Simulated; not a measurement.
Reactions of CH4BrFSi (`FC[SiH2]Br`).

Gas-phase electronic energies from the program, PBE0-D4/def2-TZVP geometries. CBS: MP2 limit from def2 TZ/QZ plus the TZ coupled-cluster correction, frozen cores. This one scheme is used for every species, atoms too. No spin–orbit coupling; open shells (•) take unrestricted orbitals. Spin–orbit coupling would lower the free atoms: a little for C, F, Si; clearly for Br. For Br outer-core shells are correlated without core-valence functions, so the limit isn't a true one: a few kJ/mol of doubt a bond, and 10 to 20 or more in all where bonds break to atoms. Scalar relativity is left out up to krypton. One conformer a species, not always the lowest. Close contacts that the SMILES don't draw, and that count in the energies: Al···F 2.01 Å in `FC[SiH2][NH][AlH2]`; Al···F 2.02 Å in `FC[SiH2][AlH][Cl]`.

Order these by ΔE at CCSD(T)/CBS, lowest first. (Estimate.)
A. `FC[SiH2]Br` + `OCF` → `FCO[SiH2]Br` + `CF`
B. `FC[SiH2]Br` + `C[SiH](N)[AlH][Cl]` → `FC[SiH2][AlH][Cl]` + `C[SiH](N)Br`
C. `FC[SiH2]Br` + `OC(F)(F)F` → `FCOC(F)(F)F` + `[SiH3]Br`
D. `FC[SiH2]Br` → `FCBr` + `[SiH2]`
E. `FC[SiH2]Br` + CH₃OH → `OC[SiH2]Br` + `CF`
F. `FC[SiH2]Br` → Br• + C• + F• + 4 H• + Si•
G. `FC[SiH2]Br` → `[CH]F` + `[SiH3]Br`
H. `FC[SiH2]Br` + `[NH2][AlH2]` → `FC[SiH2][NH][AlH2]` + HBr

A (-112.7 kJ/mol), B (-57.9 kJ/mol), E (-8.5 kJ/mol), H (+15.3 kJ/mol), C (+39.4 kJ/mol), D (+364.8 kJ/mol), G (+382.7 kJ/mol), F (+2646.6 kJ/mol).

Largest T1 diagnostic: 0.018, for `[CH]F`.

Wall-clock times of runs on species here (2 to 12 atoms): PBE0-D4/def2-TZVP relaxation (18 runs), 1.3 to 66 s each; PBE0-D4/def2-TZVP vibrational analysis (14 runs), 0.9 s to 2.3 min each. They ran on 2 to 4 threads of various AMD EPYC, Arm Neoverse and Intel Xeon processors (where recorded). Some hosts were shared, so the times are rough. The program was a development build.
